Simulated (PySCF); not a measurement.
NMR data sheet: C₆H₁₄OSi

| Quantity | Value |
| --- | --- |
| Formula | C6H14OSi |
| SMILES | C=C(O[SiH3])C(C)(C)C |
| InChI | InChI=1S/C6H14OSi/c1-5(7-8)6(2,3)4/h1H2,2-4,8H3 |
| Degrees of unsaturation | 1 |
| Carbon signals | 4 |
| Proton signals | 4 |

Structure with atom numbers: `[CH2:1]=[C:2]([O:3][SiH3:4])[C:5]([CH3:6])([CH3:7])[CH3:8]`. Hydrogens are named by the atom that carries them. Ha(C1) is cis to O3; Hb(C1) is trans to O3.

Calculated, not measured (PySCF 2.14.0 with density-fitted response routines): GIAO HF/pcSseg-1 shieldings, structure optimised with PBE0-D3(BJ)/def2-SVP. One conformer, gas phase, relativity neglected, fast rotation and ring inversion assumed for equivalent nuclei.

Chemical shifts δ = σref − σ; ¹H (σref 31.69) and ¹³C (σref 190.85) and ²⁹Si (σref 393.43) against TMS; H2O for ¹⁷O (σref 333.31), all at this level.

| carbon | δC, type | δH (multiplicity) | HMBC from (2–3 bonds) | span of the C tensor (ppm) |
| --- | --- | --- | --- | --- |
| C1 | 87.8, CH2 | Ha(C1) 4.04 (br s); Hb(C1) 4.26 (br s) | – | 162 |
| C2 | 177.5, C | – | H(Si4), Hb(C1), Ha(C1), H(C6)/H(C7)/H(C8) | 239 |
| C5 | 31.0, C | – | Hb(C1), Ha(C1), H(C6)/H(C7)/H(C8) | 20 |
| C6/C7/C8 | 27.2, CH3 | 1.06 (s) | H(C6)/H(C7)/H(C8) | 39 |

Other nuclei:
```csv
atoms,nucleus,environment,δ (ppm),σ (ppm)
H(Si4),¹H,hydrogen on a silicon bonded to O,4.41,27.27
Si4,²⁹Si,"silicon bonded to O, 3 H",-41.2,434.6
O3,¹⁷O,"oxygen bonded to C, Si",73.1,260.2
```

Carbon types of the structure: 2 × C, 1 × CH2, 3 × CH3, leaving 3 H on heteroatoms. δC 177.5: alkene carbon bearing oxygen; an sp2 carbon further deshielded by the attached heteroatom. δC 87.8: β carbon of an enol-ether or enamine type C=C; the O or N lone pair pushes π density onto this β carbon and shields it. δC 31.0: allylic quaternary sp3 carbon; aliphatic region, no heteroatom directly attached. δC 27.2: methyl carbon; a saturated carbon with 1 carbon neighbour and no heteroatom attached. δH 4.26, 4.04: hydrogen on a β carbon of an enol-ether or enamine type C=C; lone-pair donation from O or N shields it, upfield of ordinary alkene protons.

Shifts are as computed. Against solution values, carbons near 30 ppm lie about -0 ppm off and those near 130 ppm about +7 ppm. Of 1211 compounds with measured shifts, 218 miss one by over three times the rms of a fit or turn the order of signals round; such compounds aren't used in these exercises. Experimental scales use liquid or dissolved standards, which lie at an offset from isolated H2O (liquid H2O: subtract about 36 ppm). Multiplicities follow the n + 1 count of equivalent neighbours, as no J values were calculated; m marks all less simple cases, F and P coupling included.

Time and hardware: the HF/pcSseg-1 NMR shielding run behind this (22 atoms in its input) needed 35 s of wall time on one thread of Arm Neoverse N1, with a peak memory of 1 GiB. The host was shared with other jobs.
